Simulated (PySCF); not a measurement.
**$^{29}$Si shieldings along a series**

GIAO PBE0/pcSseg-1 on GFN2-xTB geometries (PySCF, gas phase, non-relativistic):

| SMILES | Hirshfeld charge (e) of Si | σ(Si) (ppm) |
| --- | --- | --- |
| C=C1[SiH2]C[C@H]1C1(Cl)CC1 | 0.341 | 392.1 |
| C=C1C[C@@H](C2(Cl)CC2)[SiH2]1 | 0.342 | 392.8 |
| C=C1C[Si@H]1C1(Cl)CC1 | 0.325 | 446.0 |
| C=C1C[C@H]1[SiH2]C1(Cl)CC1 | 0.336 | 380.1 |
| C=C1C[C@@H]1[C@]1(Cl)C[SiH2]1 | 0.303 | 477.6 |
| C=C1C[C@@H]1C1(Cl)C[SiH2]C1 | 0.350 | 405.9 |

**Question.** Fit σ(Si) as a line in the Hirshfeld charge of Si. How well does it hold?

**Answer.** σ = 1070.5 − 1967.3 x, with x in e; correlation -0.87, rms deviation 17.1 ppm, largest 29.4 ppm at `C=C1C[C@H]1[SiH2]C1(Cl)CC1`. A charge says how many electrons sit at the atom, not how easily they circulate, so such a line holds only within like compounds.

**Question.** A further member, `C=C1[SiH2][C@@H]1C1(Cl)CC1`, has x = 0.308. What does the line predict, and what does the calculation give?

**Answer.** The line gives 464.6 ppm; the calculation 489.7 ppm, a difference of 25.1 ppm, within the usual scatter of the fit.

Run times: 7 timed runs behind this (PBE0/pcSseg-1 NMR shielding; inputs of 17 to 20 atoms) took 33 s to 1.8 min of wall time each (median 78 s), on one thread of Arm Neoverse N1 or Arm Neoverse V2. The hosts were shared, so the times are rough.
